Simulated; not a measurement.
**Nudged elastic band run: H₃NOSiZn**

input.yaml

```yaml
crystal:
  periodic: [false, false, false]
  atoms:
    - { symbol: "N", position_ang: [-0.447272, 0.963698, -0.295107] }
    - { symbol: Si, position_ang: [0.807402, -0.046624, 0.179413] }
    - { symbol: O, position_ang: [0.688286, -1.56667, 0.411995] }
    - { symbol: Zn, position_ang: [-1.288098, -2.749983, 0.217589] }
    - { symbol: H, position_ang: [-0.355535, 1.962604, -0.440506] }
    - { symbol: H, position_ang: [-1.384102, 0.60598, -0.455576] }
    - { symbol: H, position_ang: [2.040319, 0.762995, 0.336492] }
basis:
  gaussian: { orbitals: def2-SVP }
hamiltonian:
  xc: pbe0
  dispersion: d4
neb:
  order_check: false
  images: 7
  f_tol: 0.05
  max_iterations: 60
  final_atoms:
    - { symbol: "N", position_ang: [0.05285449, 0.94852861, -0.12611262] }
    - { symbol: Si, position_ang: [1.53419042, -0.66195332, -0.57073676] }
    - { symbol: O, position_ang: [0.60240512, -1.80909483, -0.08795386] }
    - { symbol: Zn, position_ang: [-1.44805987, -2.05606689, 0.84679918] }
    - { symbol: H, position_ang: [-0.72321835, 0.41390426, 0.28854292] }
    - { symbol: H, position_ang: [-0.30816605, 1.44145286, -0.94514946] }
    - { symbol: H, position_ang: [0.35099423, 1.6552293, 0.54891061] }
  initial_path:
    images:
      - { positions_ang: [[-0.447272, 0.963698, -0.295107], [0.807402, -0.046624, 0.179413], [0.688286, -1.56667, 0.411995], [-1.288098, -2.749983, 0.217589], [-0.355535, 1.962604, -0.440506], [-1.384102, 0.60598, -0.455576], [2.040319, 0.762995, 0.336492]] }
      - { positions_ang: [[-0.33655849, 0.99573206, -0.31786985], [0.83517779, -0.12174855, 0.09114513], [0.48408901, -1.57961735, 0.39214873], [-1.11885576, -2.65182253, 0.32574293], [-0.39502174, 1.80475401, -0.20615731], [-1.23883585, 0.68517151, -0.61179284], [1.83100503, 0.79953084, 0.28108321]] }
      - { positions_ang: [[-0.22584497, 1.02776612, -0.3406327], [0.86295359, -0.1968731, 0.00287726], [0.27989202, -1.5925647, 0.37230245], [-0.94961351, -2.55366207, 0.43389687], [-0.43450849, 1.64690403, 0.02819138], [-1.09356969, 0.76436303, -0.76800967], [1.62169106, 0.83606669, 0.22567441]] }
      - { positions_ang: [[-0.11513146, 1.05980019, -0.36339555], [0.89072938, -0.27199766, -0.08539061], [0.07569503, -1.60551205, 0.35245618], [-0.78037127, -2.4555016, 0.5420508], [-0.47399523, 1.48905404, 0.26254006], [-0.94830354, 0.84355454, -0.92422651], [1.41237709, 0.87260253, 0.17026562]] }
      - { positions_ang: [[-0.00441794, 1.09183425, -0.3861584], [0.91850517, -0.34712221, -0.17365848], [-0.12850196, -1.6184594, 0.3326099], [-0.61112902, -2.35734113, 0.65020474], [-0.51348197, 1.33120406, 0.49688875], [-0.80303739, 0.92274606, -1.08044334], [1.20306312, 0.90913838, 0.11485683]] }
      - { positions_ang: [[0.00990017, 1.05600784, -0.32114696], [1.07242648, -0.42582999, -0.27292805], [0.05422481, -1.66611826, 0.22746896], [-0.82036173, -2.28202257, 0.69935335], [-0.56591606, 1.10187911, 0.44480229], [-0.67931955, 1.05242276, -1.04661987], [0.99004589, 1.09566111, 0.22337027]] }
      - { positions_ang: [[0.02421827, 1.02018143, -0.25613551], [1.22634779, -0.50453776, -0.37219762], [0.23695158, -1.71377712, 0.12232802], [-1.02959444, -2.20670401, 0.74850196], [-0.61835016, 0.87255416, 0.39271583], [-0.55560172, 1.18209946, -1.0127964], [0.77702867, 1.28218384, 0.33188372]] }
      - { positions_ang: [[0.03853638, 0.98435502, -0.19112406], [1.38026911, -0.58324554, -0.47146719], [0.41967835, -1.76143597, 0.01718708], [-1.23882716, -2.13138545, 0.79765057], [-0.67078425, 0.64322921, 0.34062938], [-0.43188388, 1.31177616, -0.97897293], [0.56401145, 1.46870657, 0.44039717]] }
      - { positions_ang: [[0.05285449, 0.94852861, -0.12611262], [1.53419042, -0.66195332, -0.57073676], [0.60240512, -1.80909483, -0.08795386], [-1.44805987, -2.05606689, 0.84679918], [-0.72321835, 0.41390426, 0.28854292], [-0.30816605, 1.44145286, -0.94514946], [0.35099423, 1.6552293, 0.54891061]] }
```

Launched with:

```bash
$ dft run input.yaml --threads 2 --pin off --max-ram 3072MiB --backend cpu --events-out ev --progress --plain --runs-dir out
```

Output, in part (warnings, iteration lines, the closing report on the highest movable image, with atoms numbered from 0):

```
NEB end point (image 0): max|allowed force component| = 1.788e-2 eV/Å (the criterion of neb.relax_end_points is 1.000e-2)
NEB end point (image 8): max|allowed force component| = 9.869e-3 eV/Å (the criterion of neb.relax_end_points is 1.000e-2)
NEB iter   1: max|band force component| = 1.867e2 eV/Å  barrier→ = 54.8063 eV  barrier← = 54.3605 eV  Δτ_max = 0.1961 Å  (362 SCF iters)
NEB iter   2: max|band force component| = 8.989e1 eV/Å  barrier→ = 26.6338 eV  barrier← = 26.1880 eV  Δτ_max = 0.1959 Å  (320 SCF iters)
NEB iter   3: max|band force component| = 4.200e1 eV/Å  barrier→ = 13.8521 eV  barrier← = 13.4063 eV  Δτ_max = 0.2000 Å  (277 SCF iters)
NEB iter   4: max|band force component| = 2.008e1 eV/Å  barrier→ = 7.5709 eV  barrier← = 7.1252 eV  Δτ_max = 0.2000 Å  (273 SCF iters)
NEB iter   5: max|band force component| = 9.024e0 eV/Å  barrier→ = 4.2205 eV  barrier← = 3.7748 eV  Δτ_max = 0.2000 Å  (271 SCF iters)
NEB iter   6: max|band force component| = 4.157e0 eV/Å  barrier→ = 3.3579 eV  barrier← = 2.9121 eV  Δτ_max = 0.1986 Å  (266 SCF iters)
NEB iter   7: max|band force component| = 2.143e0 eV/Å  barrier→ = 2.7183 eV  barrier← = 2.2726 eV  Δτ_max = 0.1949 Å  (264 SCF iters)
NEB iter   8: max|band force component| = 1.552e0 eV/Å  barrier→ = 1.8499 eV  barrier← = 1.4041 eV  Δτ_max = 0.1965 Å  (257 SCF iters)
NEB iter   9: max|band force component| = 3.629e0 eV/Å  barrier→ = 1.8431 eV  barrier← = 1.3973 eV  Δτ_max = 0.1001 Å  (256 SCF iters)
NEB iter  10: max|band force component| = 1.393e0 eV/Å  barrier→ = 1.6573 eV  barrier← = 1.2115 eV  Δτ_max = 0.2000 Å  (251 SCF iters)
NEB iter  11: max|band force component| = 4.548e0 eV/Å  barrier→ = 1.5010 eV  barrier← = 1.0552 eV  Δτ_max = 0.1009 Å  (259 SCF iters)
NEB iter  12: max|band force component| = 6.527e-1 eV/Å  barrier→ = 1.3843 eV  barrier← = 0.9385 eV  Δτ_max = 0.1964 Å  (253 SCF iters)
NEB iter  13: max|band force component| = 7.098e-1 eV/Å  barrier→ = 1.7528 eV  barrier← = 1.3070 eV  Δτ_max = 0.1021 Å  (250 SCF iters)
NEB iter  14: max|band force component| = 1.744e0 eV/Å  barrier→ = 1.6910 eV  barrier← = 1.2452 eV  CI = image 5  Δτ_max = 0.1021 Å  (254 SCF iters)
NEB iter  15: max|band force component| = 1.638e0 eV/Å  barrier→ = 1.9460 eV  barrier← = 1.5002 eV  CI = image 5  Δτ_max = 0.2000 Å  (249 SCF iters)
NEB iter  16: max|band force component| = 1.651e0 eV/Å  barrier→ = 2.1631 eV  barrier← = 1.7173 eV  CI = image 5  Δτ_max = 0.2000 Å  (243 SCF iters)
NEB iter  17: max|band force component| = 1.607e0 eV/Å  barrier→ = 2.6382 eV  barrier← = 2.1924 eV  CI = image 5  Δτ_max = 0.2000 Å  (246 SCF iters)
NEB iter  18: max|band force component| = 1.103e0 eV/Å  barrier→ = 3.0213 eV  barrier← = 2.5755 eV  CI = image 5  Δτ_max = 0.1989 Å  (239 SCF iters)
NEB iter  19: max|band force component| = 8.269e-1 eV/Å  barrier→ = 2.8780 eV  barrier← = 2.4322 eV  CI = image 5  Δτ_max = 0.0926 Å  (241 SCF iters)
NEB iter  20: max|band force component| = 5.062e-1 eV/Å  barrier→ = 2.8095 eV  barrier← = 2.3637 eV  CI = image 5  Δτ_max = 0.0928 Å  (247 SCF iters)
NEB iter  21: max|band force component| = 2.768e-1 eV/Å  barrier→ = 2.7502 eV  barrier← = 2.3044 eV  CI = image 5  Δτ_max = 0.0735 Å  (250 SCF iters)
NEB iter  22: max|band force component| = 2.959e-1 eV/Å  barrier→ = 2.7376 eV  barrier← = 2.2919 eV  CI = image 5  Δτ_max = 0.0368 Å  (250 SCF iters)
NEB iter  23: max|band force component| = 2.208e-1 eV/Å  barrier→ = 2.7286 eV  barrier← = 2.2828 eV  CI = image 5  Δτ_max = 0.0741 Å  (254 SCF iters)
NEB iter  24: max|band force component| = 9.310e-2 eV/Å  barrier→ = 2.7190 eV  barrier← = 2.2732 eV  CI = image 5  Δτ_max = 0.1441 Å  (254 SCF iters)
NEB iter  25: max|band force component| = 1.392e-1 eV/Å  barrier→ = 2.7174 eV  barrier← = 2.2716 eV  CI = image 5  Δτ_max = 0.0694 Å  (255 SCF iters)
NEB iter  26: max|band force component| = 1.256e-1 eV/Å  barrier→ = 2.7168 eV  barrier← = 2.2710 eV  CI = image 5  Δτ_max = 0.0731 Å  (250 SCF iters)
NEB iter  27: max|band force component| = 7.382e-2 eV/Å  barrier→ = 2.7165 eV  barrier← = 2.2707 eV  CI = image 5  Δτ_max = 0.0735 Å  (247 SCF iters)
NEB iter  28: max|band force component| = 1.098e-1 eV/Å  barrier→ = 2.7164 eV  barrier← = 2.2707 eV  CI = image 5  Δτ_max = 0.0367 Å  (241 SCF iters)
NEB iter  29: max|band force component| = 9.705e-2 eV/Å  barrier→ = 2.7164 eV  barrier← = 2.2706 eV  CI = image 5  Δτ_max = 0.0367 Å  (226 SCF iters)
NEB iter  30: max|band force component| = 1.718e-1 eV/Å  barrier→ = 2.7164 eV  barrier← = 2.2706 eV  CI = image 5  Δτ_max = 0.0184 Å  (228 SCF iters)
NEB iter  31: max|band force component| = 6.984e-2 eV/Å  barrier→ = 2.7164 eV  barrier← = 2.2706 eV  CI = image 5  Δτ_max = 0.0184 Å  (220 SCF iters)
NEB iter  32: max|band force component| = 1.720e-2 eV/Å  barrier→ = 2.7164 eV  barrier← = 2.2706 eV  CI = image 5  Δτ_max = 0.0000 Å  (429 SCF iters)
Total energy: -59855.10921251 eV, -2199.6346923096 hartree
Atom 0 at    -0.224250     1.001667    -0.352694 Å, force    -0.000016     0.000137    -0.000191 eV/Å
Atom 1 at     0.938121    -0.434281    -0.535374 Å, force    -0.000192    -0.000207     0.000163 eV/Å
Atom 2 at     0.233419    -1.768877    -0.096949 Å, force     0.000187     0.000176    -0.000224 eV/Å
Atom 3 at    -0.756222    -2.686813     1.482542 Å, force    -0.000021     0.000067     0.000065 eV/Å
Atom 4 at    -1.181132     1.016623     0.021935 Å, force    -0.000046    -0.000040     0.000009 eV/Å
Atom 5 at    -0.025242     1.842932    -0.897583 Å, force    -0.000152    -0.000026    -0.000010 eV/Å
Atom 6 at     1.076306     0.960750     0.332423 Å, force     0.000240    -0.000107     0.000187 eV/Å
Dipole moment:    -0.025636     1.162295    -0.363478 e Å
```

It converged. The profile has 2 maxima (images 2, 5) with wells between them (image 3): this band takes more than one step, which may be the mechanism or a detour left from its start path. Neighbouring images differ by up to 2.6 eV, so the band resolves the path poorly. A vibrational analysis at the climbing image gives one clearly imaginary mode, 1543i cm⁻¹: a first-order saddle point. The orbitals stay closed-shell, which can raise the energy where a bond breaks towards radicals; this wasn't checked here.

Final band (atoms are numbered from 1 in the order of the input):

```
image  path coordinate (Å)  energy (eV)  Si2–H7 (Å)  N1–H7 (Å)
    0                 0.00         0.00        1.48       2.57
    1                 1.27         0.17        1.48       2.59
    2                 2.54         0.53        1.48       2.64
    3                 3.81         0.00        1.48       2.57
    4                 5.08         0.08        1.47       2.46
    5                 6.36         2.72        1.65       1.47
    6                 7.17         0.63        2.45       1.03
    7                 7.99         0.47        2.76       1.02
    8                 8.80         0.45        2.83       1.02
```

Time of the run: 8 min on 2 threads of Arm Neoverse V2, with other jobs on the host, peak memory 0.21 GiB.
